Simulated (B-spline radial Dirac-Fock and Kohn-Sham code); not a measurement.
## Relativistic shifts of the levels of Ac²³⁺

System: Ac²³⁺ in the configuration [Kr] 4d10 4f14 5s2 5p4.

Both columns are ΔSCF binding energies of the configuration average from a radial atomic solver: non-relativistic Hartree-Fock with a point nucleus, and Dirac-Fock with a finite nucleus and the Coulomb interaction alone, averaged over the two j levels with weights 2j+1.

```tsv
shell	Hartree-Fock (eV)	Dirac-Fock (eV)	shift (eV)	shift (%)
1s	94892.3	107991.5	+13099.16	+13.80
2s	16923.6	20519.2	+3595.62	+21.25
2p	16347.3	17583.3	+1236.04	+7.56
3s	4667.5	5591.8	+924.32	+19.80
3p	4388.6	4745.2	+356.56	+8.12
3d	3874.2	3851.8	-22.42	-0.58
4s	1574.5	1826.9	+252.44	+16.03
4d	1208.1	1202.5	-5.62	-0.47
4f	881.9	854.7	-27.18	-3.08
5s	696.9	769.6	+72.72	+10.44
5p	642.9	669.6	+26.68	+4.15
```

Relativity binds 1s, 2s, 2p, 3s, 3p, 4s, 5s, 5p more strongly, among those listed most of all 2s in relative terms, and 3d, 4d, 4f more weakly, because the contracted s and p shells screen the nucleus better.

Values without a named source are computed, but for edge energies of neutral atoms, which are taken from tables.
